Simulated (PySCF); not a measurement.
Cost against size for one kind of job: PySCF 2.14.0, density-fitted response routines, GIAO PBE0/pcSseg-1 NMR shielding, non-relativistic, gas phase; work: shieldings, charges and field gradients. Hardware: Arm Neoverse V1, one thread (shared host). Times come from a shared host and carry two figures at best.

```tsv
species (SMILES)	atoms	electrons	basis functions	SCF cycles	wall time
CBSCF	11	48	122	12	8.8 s
NCCCO	14	42	130	12	?
C=CCOC=C	14	46	142	14	12 s
BS[C@H](F)C(F)(F)F	11	72	158	14	?
BNBC(=C)[C@@H](C)F	18	60	186	14	26 s
CC(=O)[C@H](C)CB(Cl)Cl	18	86	212	14	57 s
C=CC[P@](C)(=O)C(F)(F)F	18	88	217	15	40 s
CC(C)(C)[PH](=O)C(C)(C)C	29	90	272	14	79 s
C[C@@H](CC1CCC1)[Si@@H]([SiH3])P	29	104	286	12	99 s
```

Estimate the withheld figures.

`NCCCO`: 9.9 s; `BS[C@H](F)C(F)(F)F`: 18 s.

With all rows, how does the wall time grow with the number of basis functions N?

A straight line through log(time) against log(N) has slope 2.9 between N = 122 and 286, and the rows scatter about it by a factor of about 1.1 (standard error of the fit). This is a fit to these rows, whose iteration counts differ, not the method's formal scaling.

Which species took longest, and how many times the shortest run?

`C[C@@H](CC1CCC1)[Si@@H]([SiH3])P`, at 99 s: about 11 times the shortest (8.8 s).
